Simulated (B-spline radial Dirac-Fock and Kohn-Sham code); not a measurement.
# Atomic SCF run for Np²⁺

ΔSCF core binding energies without Breit or QED terms, calculated with an atomic code on a B-spline grid. Keys: rel is the Hamiltonian (dirac, or spin-free x2c and nr, where L3 and M5 stand for the whole 2p and 3d shells), method is hf or an exchange,correlation pair (spin-unpolarised, also for the hole states), nuc the nuclear model, radius_factor scales its radius, rmax is the box in bohr, h the logarithmic mesh step, order the B-spline order, points the quadrature points per cell, c_factor scales the speed of light, and damp, ndamp, maxit and tol steer the iteration. The run stops when the commutator error falls below 10·tol·max(1, Z/10), or the numerical noise floor, and the energy has settled to about 1e-8 Ha; the virial ratio is −V/T.

Input (task.json):

```json
{"items": [{"Z": 93, "q": 2, "cfg": [[1, 0, 2], [2, 0, 2], [2, 1, 6], [3, 0, 2], [3, 1, 6], [3, 2, 10], [4, 0, 2], [4, 1, 6], [4, 2, 10], [4, 3, 14], [5, 0, 2], [5, 1, 6], [5, 2, 10], [5, 3, 5], [6, 0, 2], [6, 1, 6]], "A": 237, "rrms": 5.7436, "do": "settings", "holes": ["K", "L3", "M5"],
  "settings": [{"rel": "dirac", "method": "hf", "nuc": "fermi", "radius_factor": 1.0, "rmax": 45.0, "h": 0.3, "order": 7, "points": 10, "c_factor": 1.0, "maxit": 60, "damp": 0.5, "ndamp": 3, "tol": 1e-08}]}]}
```

Command: `python xray2_run.py task.json out`

Ground-state iterations:

```
iter   energy (Ha)        error
   1   -28835.08043544  3.77e+00
   2   -28842.74005134  4.60e-01
   3   -28845.87444576  1.40e-01
   4   -28846.16934100  4.56e-02
   5   -28846.19756430  1.65e-02
   6   -28846.20369713  6.55e-03
   7   -28846.20453317  1.85e-03
   8   -28846.20462946  5.71e-04
   9   -28846.20463580  5.69e-05
  10   -28846.20463586  1.03e-05
  11   -28846.20463587  3.52e-07
```

The ground state converged in 11 iterations, with total energy -28846.20464 Ha, virial ratio 1.81351 and highest orbital energy -19.04 eV. ΔSCF binding energies: K (1s) 119443.8 eV, L3 (2p3/2) 17684.9 eV, M5 (3d5/2) 3687.4 eV.
